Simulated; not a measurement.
Reactions of BCl$_{2}$H$_{3}$Si (`[SiH3]B(Cl)Cl`).

Program: an electronic-structure code. Geometries: PBE0-D4/def2-TZVP. ΔE: electronic, gas phase. CCSD(T)/CBS adds triple-zeta CCSD(T) − MP2 to the extrapolated MP2 energy (def2 sets, frozen cores). This one scheme is used for every species. Functionals use def2-TZVPP. B3LYP here is the variant with VWN-RPA as its local correlation; programs differ in this. Elements past krypton have def2 core potentials. For Ge, I, Sn outer-core shells are correlated without core-valence functions, which leaves a few kJ/mol of doubt a bond. Scalar relativity is left out up to krypton. Each species was taken in one conformer, which may not be the lowest.

| reaction | ωB97X-V (kJ/mol) | r2SCAN-D4 (kJ/mol) | B3LYP-D4 (kJ/mol) |
| --- | --- | --- | --- |
| `[SiH3]B(Cl)Cl` + `[SiH3]I` → `ClB(Cl)I` + disilane | 16 | 10 | 13 |
| `[SiH3]B(Cl)Cl` + `OC1=CB1` → `OB([SiH3])Cl` + `ClC1=CB1` | -40 | -40 | -43 |
| `[SiH3]B(Cl)Cl` + `B[NH][GeH3]` → `ClB(Cl)[SiH2][GeH3]` + `BN` | -25 | -36 | -31 |
| `[SiH3]B(Cl)Cl` + `COB(O)F` → `OB(F)O[SiH3]` + `CB(Cl)Cl` | -208 | -211 | -208 |
| `[SiH3]B(Cl)Cl` + `C[SiH2][NH][AlH2]` → `ClBCl` + `C[SiH]([SiH3])[NH][AlH2]` | -14 | -15 | -15 |
| `[SiH3]B(Cl)Cl` + `C[O][Zn][O]C` → `C[O][Zn][O][SiH3]` + `CB(Cl)Cl` | -238 | -239 | -236 |
| `[SiH3]B(Cl)Cl` + `[CH3][SnH2][CH3]` → `CB([SiH3])Cl` + `[CH3][SnH2][Cl]` | -41 | -40 | -41 |
| `[SiH3]B(Cl)Cl` + `[OH][Sn]([F])([F])[F]` → `[F][Sn]([F])([F])[O][SiH3]` + `ClBCl` | -111 | -106 | -112 |

Q: Give the CCSD(T)/CBS values in the same order. (Best estimate.)

A: Computed: 15, -44, -27, -214, -13, -246, -35, -115 kJ/mol.

Largest T1 diagnostic: 0.017, for `C[O][Zn][O]C`.

Wall times of runs on species here (4 to 15 atoms): PBE0-D4/def2-TZVPP single point (23 runs), 0.65 to 6.5 s each on 2 to 8 threads, plus one NVIDIA H100 GPU for 3 of the runs; PBE0-D4/def2-TZVP vibrational analysis (20 runs), 9 s to 7.9 min each on 2 to 8 threads, plus one NVIDIA H100 GPU for one of the runs. They ran on various AMD EPYC, Arm Neoverse and Intel Xeon processors (where recorded). Some hosts and some GPUs were shared with other jobs. The program was a development build.
